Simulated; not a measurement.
Computed order of ionisation of uranium. At each step one electron was removed from each of the four highest sub-shells of the ion before, moves of one valence electron (up to charge 6) and mostly the configuration listed by NIST too were tried, and the lowest configuration was kept. All-electron calculation, Dirac Kohn-Sham, relativistic LDA (MacDonald-Vosko exchange, VWN5 correlation), spin-unpolarised, spherical densities, finite nucleus; Fermi nuclear charge, rms radius of each element as measured or else 0.836 A^(1/3) + 0.57 fm. Program: a radial shooting solver on a logarithmic mesh with Libxc functionals. Sub-shells are occupied by j as written (lower j first in brackets).

species   lowest configuration found                                                   NIST configuration  margin to the next tried (eV)  IE (eV)  NIST IE (eV)       kind
U        [Rn] 5f(5/2: 4, 7/2: 0) 7s2  [Rn] 5f(5/2: 3, 7/2: 0) 6d(3/2: 1, 5/2: 0) 7s2 lies 0.034 eV higher                          0.034    5.908         6.194       exp.
U+       [Rn] 5f(5/2: 3, 7/2: 0) 7s2                                                                 same                          0.462   12.010          11.6       exp.
U2+          [Rn] 5f(5/2: 4, 7/2: 0)                                                                 same                          0.956   19.847          19.8       exp.
U3+          [Rn] 5f(5/2: 3, 7/2: 0)                                                                 same                          4.394   33.205            37       exp.
U4+          [Rn] 5f(5/2: 2, 7/2: 0)                                                                 same                          8.117   48.063            46     theory
U5+          [Rn] 5f(5/2: 1, 7/2: 0)                                                                 same                         12.195   64.151            62  semi-emp.
U6+                             [Rn]                                                                 same                         11.173   89.682            89     theory
U7+          [Hg] 6p(1/2: 2, 3/2: 3)                                                                 same                         12.129   103.10           101     theory
U8+          [Hg] 6p(1/2: 2, 3/2: 2)                                                                 same                         12.704   116.84           116     theory
U9+          [Hg] 6p(1/2: 2, 3/2: 1)                                                                 same                         13.299   130.86           129     theory
U10+         [Hg] 6p(1/2: 2, 3/2: 0)                                                                 same                         13.920   159.70           158     theory
U11+         [Hg] 6p(1/2: 1, 3/2: 0)                                                                 same                         21.619   175.57           173     theory
U12+                            [Hg]                                                                 same                         22.120   214.26           210     theory
U13+              [Xe] 4f14 5d10 6s1                                                                 same                         68.924   231.49           227     theory

Reference values: NIST Atomic Spectra Database (exp. = measured, semi-emp. = semi-empirical, theory = theoretical value adopted there). Spin polarisation and multiplet splitting are left out, so open shells lie too high by an amount that depends on their filling. Tried without a valid solution: [Rn] 5f(5/2: 5, 7/2: 0) 7s1.

Beside tabulated values, note that spin-unpolarised runs miss the spin-polarisation part of the exchange energy of open shells.

Cost: 15 timed runs behind this took 0.17 to 0.23 s of wall time each (median 0.18 s), on one thread (processor not recorded).
